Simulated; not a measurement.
Consider the formal exchange of groups at the Si–C bond: `C[SiH2]C` + `CC(C)S` → `C[SiH2]C(C)S` + ethane.

Program: an electronic-structure code. Geometries: PBE0-D4/def2-TZVP. ΔE: electronic, gas phase. CBS: MP2 limit from def2 TZ/QZ plus the TZ coupled-cluster correction, frozen cores. This one scheme is used for every species. DFT in def2-TZVPP. One conformer a species, not always the lowest.

`C[SiH2]C`:

Cartesian coordinates in Å:
```
C 0.176 1.436 0.639
Si 0.392 0.057 -0.608
C -0.530 -1.487 -0.089
H 0.716 2.333 0.329
H 0.553 1.137 1.620
H -0.879 1.699 0.749
H 1.843 -0.256 -0.757
H -0.103 0.508 -1.940
H -0.168 -1.851 0.876
H -0.399 -2.287 -0.821
H -1.601 -1.288 0.004
```

`CC(C)S`:

Z-matrix (Å, degrees):
```
C
C 1 1.518
H 1 1.090 2 111.4
H 1 1.094 2 110.6 3 120.1
H 1 1.094 2 110.4 3 -120.8
C 2 1.518 1 112.3 3 178.7
S 2 1.822 1 111.9 3 -54.5
H 2 1.095 1 109.0 3 57.8
H 6 1.094 2 110.6 1 61.2
H 6 1.095 2 110.4 1 -57.9
H 6 1.090 2 111.4 1 -178.7
H 7 1.344 2 96.4 1 -63.5
```

`C[SiH2]C(C)S`:

Cartesian coordinates in Å:
```
C 1.606 1.126 -0.315
Si 0.415 0.518 0.987
C -0.801 -0.745 0.286
C -1.582 -0.215 -0.910
S 0.100 -2.235 -0.260
H 2.126 0.285 -0.779
H 1.085 1.682 -1.098
H 2.350 1.791 0.129
H 1.152 -0.131 2.109
H -0.363 1.662 1.548
H -1.506 -1.043 1.068
H -2.160 0.668 -0.625
H -2.280 -0.964 -1.294
H -0.915 0.067 -1.729
H 0.771 -2.465 0.881
```

`CC`:

Cartesian coordinates in Å:
```
C 0.044 -0.181 -0.736
C -0.044 0.181 0.736
H 1.024 -0.596 -0.986
H -0.707 -0.926 -1.009
H -0.114 0.693 -1.372
H -1.024 0.596 0.986
H 0.707 0.926 1.009
H 0.114 -0.693 1.372
```

```json
{"level": "PBE0-D4", "ΔE (kJ/mol)": "13.7"}
{"level": "CCSD/CBS(def2)", "ΔE (kJ/mol)": "16.6"}
```

Task: What does CCSD(T)/CBS give? (Best estimate.)

Result: The calculation gave: +15.6 kJ/mol. The listed levels differ from it by -1.9, 1.0 kJ/mol.

Largest T1 diagnostic among the species: 0.010.

The D4 term adds −5.9 kJ/mol with B3LYP and −3.5 kJ/mol with PBE0; it sums over pairs of atoms, weighted by their polarisabilities, and B3LYP, whose exchange is more repulsive, gets the larger term. In def2-TZVPP, CCSD(T) changes the Hartree–Fock value by −5.0 kJ/mol (the triples alone add −1.0 kJ/mol) and MP2 changes it by −5.4 kJ/mol.

B3LYP here is the variant with VWN-RPA as its local correlation; programs differ in this.

CCSD(T)/CBS has its own doubt, a few kJ/mol and more with outer-core shells, so smaller differences from it don't rank the levels.

Wall times of runs on species here (8 to 15 atoms): PBE0-D4/def2-TZVPP single point (4 runs), 0.65 to 2.9 s each on 2 to 4 threads, plus one NVIDIA H100 GPU for one of the runs; PBE0-D4/def2-TZVP relaxation (4 runs), 2.7 to 12 s each on 2 to 4 threads, plus one NVIDIA H100 GPU for one of the runs; CCSD(T)/def2-TZVPP single point (4 runs), 5 to 59 s each on 2 to 4 threads, plus one NVIDIA H100 GPU for one of the runs; PBE0-D4/def2-TZVP vibrational analysis (3 runs), 20 to 93 s each on 2 to 4 threads. The processor was AMD EPYC 7R13 (where recorded). Some hosts and some GPUs were shared, and the program was a development build.
